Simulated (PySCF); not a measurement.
Compound: C5H9NS.
Geometry (GFN2-xTB, Å), atoms numbered from 1 in this order:
```
atom  x, y, z in Å
C1     1.161   -1.003    1.441
C2     0.729    0.083    0.808
C3    -0.682    0.505    0.758
N4    -1.688   -0.122    0.342
C5    -1.610   -1.433   -0.223
S6     1.890    1.208    0.069
C7     0.938    1.785   -1.372
H8     2.208   -1.243    1.494
H9     0.478   -1.652    1.964
H10   -0.868    1.510    1.132
H11   -0.592   -1.777   -0.439
H12   -2.084   -2.129    0.470
H13   -2.203   -1.428   -1.139
H14    1.577    2.493   -1.889
H15    0.717    0.941   -2.019
H16    0.021    2.271   -1.052
```

Method used: PBE0/def2-SVPD in PySCF (dipole) on a GFN2-xTB geometry, gas phase.

Take the most abundant isotopes and a rigid rotor. The values belong to one conformer with, in the numbering `[CH2:1]=[C:2](/[CH:3]=[N:4]\[CH3:5])[S:6][CH3:7]`, C1–C2–C3–N4 -57°, C1–C2–S6–C7 147°.

Question: Give the principal moments of inertia and the rotational constants in GHz.

Answer: Ia = 148.44, Ib = 330.75, Ic = 416.53 u·Å²; 505379 MHz·u·Å²/I gives 3405, 1528 and 1213 MHz, that is A = 3.4047, B = 1.5280, C = 1.2133 GHz.

Question: Classify the top.

Answer: An asymmetric top. Ray's parameter κ = (2B − A − C)/(A − C) = -0.713; −1 is the prolate and +1 the oblate limit.

Question: Is it planar, by Δ = Ic − Ia − Ib?

Answer: Not planar: Δ = Ic − Ia − Ib = -62.66 u·Å². For a rigid frame Δ = −2 Σ m c², so Σ m c² = 31.33 u·Å² lies off the ab plane: 9.75 from hydrogen and 21.57 from heavier atoms. The atom farthest from that plane is 1.82 Å away.

Question: Give the other two planar moments, Paa and Pbb, and the rms extents of the mass along the axes.

Answer: Paa = Σ m a² = (Ib + Ic − Ia)/2 = 299.42 and Pbb = Σ m b² = (Ia + Ic − Ib)/2 = 117.11 u·Å². With the mass M = 115.05 u, the rms extents √(P/M) along a, b and c are 1.61, 1.01, 0.52 Å.

Question: Where do the levels up to J = 3 lie, in MHz?

Answer: Above 0(0,0):
J = 1: 1(0,1) 2741, 1(1,1) 4618, 1(1,0) 4933
J = 2: 2(0,2) 8187, 2(1,2) 9786, 2(1,1) 10730, 2(2,1) 16360, 2(2,0) 16396
J = 3: 3(0,3) 16269, 3(1,3) 17516, 3(1,2) 19402, 3(2,2) 24584, 3(2,1) 24763, 3(3,1) 34776, 3(3,0) 34778
The levels of one J sum to (2J + 1)J(J + 1)(A + B + C)/3.

Question: Which lines would a microwave search look for?

Answer: The dipole components are |μa| = 0.01 D, |μb| = 0.07 D, |μc| = 1.15 D. The squared components, which scale the intensities, stand as 0.00 : 0.00 : 1.00 (a : b : c). Some lines, for components of 0.1 D or more:

```json
{"type": "c", "branch": "Q", "J(Ka,Kc)": "3(1,3) ← 3(0,3)", "MHz": "1247", "lower level (cm⁻¹)": "0.543"}
{"type": "c", "branch": "Q", "J(Ka,Kc)": "2(1,2) ← 2(0,2)", "MHz": "1598", "lower level (cm⁻¹)": "0.273"}
{"type": "c", "branch": "Q", "J(Ka,Kc)": "1(1,1) ← 1(0,1)", "MHz": "1877", "lower level (cm⁻¹)": "0.091"}
{"type": "c", "branch": "Q", "J(Ka,Kc)": "2(2,1) ← 2(1,1)", "MHz": "5630", "lower level (cm⁻¹)": "0.358"}
{"type": "c", "branch": "R", "J(Ka,Kc)": "2(1,1) ← 1(0,1)", "MHz": "7989", "lower level (cm⁻¹)": "0.091"}
{"type": "c", "branch": "Q", "J(Ka,Kc)": "4(3,2) ← 4(2,2)", "MHz": "9770", "lower level (cm⁻¹)": "1.202"}
{"type": "c", "branch": "Q", "J(Ka,Kc)": "3(3,1) ← 3(2,1)", "MHz": "10013", "lower level (cm⁻¹)": "0.826"}
{"type": "c", "branch": "R", "J(Ka,Kc)": "2(2,1) ← 1(1,1)", "MHz": "11742", "lower level (cm⁻¹)": "0.154"}
{"type": "c", "branch": "R", "J(Ka,Kc)": "4(2,2) ← 3(1,2)", "MHz": "16635", "lower level (cm⁻¹)": "0.647"}
{"type": "c", "branch": "R", "J(Ka,Kc)": "4(2,3) ← 3(1,3)", "MHz": "18004", "lower level (cm⁻¹)": "0.584"}
{"type": "c", "branch": "R", "J(Ka,Kc)": "3(3,1) ← 2(2,1)", "MHz": "18416", "lower level (cm⁻¹)": "0.546"}
{"type": "c", "branch": "R", "J(Ka,Kc)": "4(3,1) ← 3(2,1)", "MHz": "21062", "lower level (cm⁻¹)": "0.826"}
{"type": "c", "branch": "R", "J(Ka,Kc)": "4(3,2) ← 3(2,2)", "MHz": "21222", "lower level (cm⁻¹)": "0.820"}
```

No frequency check. Constants of a rigid frame at the computed geometry: no zero-point averaging, no centrifugal distortion. A rigid rotor knows nothing of internal rotation, which can split or shift real lines. Quadrupole hyperfine structure (14N) is left out.

Run time: a run of the TDDFT PBE0/def2-SVPD calculation behind this (16 atoms in its input) took 67 s of wall time on one thread of AMD EPYC, with a peak memory of 0.91 GiB. The host was shared, so the time is rough.
